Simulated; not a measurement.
The plutonium ion Pu74+, configuration [Ne] 3s2 3p5.5 3d2 4p0.5 (fractional occupations, a model configuration).

All-electron calculation, scalar-relativistic Kohn-Sham, MS2 meta-GGA, spin-polarised, spherical densities, finite nucleus; open shells are filled with parallel spins first (spin-orbit coupling, left out, can overturn this in heavy ions); meta-GGA in the generalised Kohn-Sham scheme; Fermi nuclear charge, rms radius 5.8948 fm. Program: a radial shooting solver on a logarithmic mesh with Libxc functionals.

Energy parts (eV):
total: -625647.41
kinetic: 769884.15
electron-nucleus: -1450608.04
Hartree: 62064.73
exchange-correlation: -6988.25

Orbitals (lengths in bohr, moments of r in powers of bohr; <r^-3> diverges for s and p1/2):
orbital,occ.,eigenvalue (eV),<r>,<r^-3>
1s up,1,-128518.5,0.01322,-
1s down,1,-128514.5,0.01322,-
2s up,1,-29179.65,0.05512,-
2s down,1,-29167.20,0.05508,-
2p up,3,-25148.75,0.05155,52820
2p down,3,-25134.13,0.05152,52880
3s up,1,-11307.10,0.1362,-
3s down,1,-11279.93,0.1364,-
3p up,3,-10153.46,0.1385,14740
3p down,2.5,-10125.09,0.1387,14670
3d up,2,-9337.764,0.1241,1650
3d down,0,-9302.408,0.1242,1648
4p up,0.5,-5408.064,0.2686,5731
4p down,0,-5381.850,0.2692,5707

The highest occupied level is 4p up at -5408.1 eV. The configuration is held as typed, so some empty levels lie below it. Spin moment in Bohr magnetons: 3. The electron density at the nucleus is 7.978e+06 e/bohr^3 (large components only). The density falls to 0.001 e/bohr^3 at r = 0.62 bohr.

Timing: the run behind this needed 0.15 s (wall time) on one thread (processor not recorded).
